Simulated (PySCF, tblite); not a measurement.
Species: C₃H₂F₂O₂.
Atom-mapped SMILES: `[O:1]=[C:2]([F:3])[CH2:4][C:5](=[O:6])[F:7]` (hydrogens: H8, H9 on C4)

The geometry is computed with GFN2-xTB (gas phase).

Question: What internal coordinates does the optimisation give?

Answer: 
| bond | length (pm) | order |
| --- | --- | --- |
| O1=C2, C5=O6 | 117.4 | double |
| C2–F3, C5–F7 | 135.5 | single |
| C2–C4, C4–C5 | 150.6 | single |
| C4–H8, C4–H9 | 109.4 | single |

Bonds in one row agree within 1 pm and their mean is given. Orders are formal, as drawn. A selection of angles:
| angle | degrees |
| --- | --- |
| O1–C2–F3 | 120.4 |
| O1–C2–C4 | 130.8 |
| F3–C2–C4 | 108.9 |
| C2–C4–C5 | 112.2 |
| C2–C4–H8 | 108.6 |
| C2–C4–H9 | 107.6 |
| H8–C4–H9 | 108.8 |
| C4–C5–O6 | 129.1 |
| O6–C5–F7 | 120.5 |

Torsions: O1–C2–C4–C5 0° (synperiplanar); C2–C4–C5–O6 110° (anticlinal). The mirror-image conformer, all signs reversed, is as good.

Of the pairs four or more bonds apart, O1···F7 is among the closest relative to their van der Waals radii: 3.09 Å, 103 % of the sum of Bondi's values.

Point group: C1 (no symmetry element, even within 0.4 Å). Its GFN2-xTB frequencies are all real (lowest 35 cm⁻¹). One conformer, not necessarily the lowest. 3 starts were optimised and ended at 0.00, 0.01 and 0.02 kcal/mol (GFN2-xTB); the lowest of these is shown.

Run time: one of the runs behind this, the B3LYP/pcJ-1 indirect spin-spin coupling run (9 atoms in its input), took 53 s of wall time on one thread (processor not recorded).
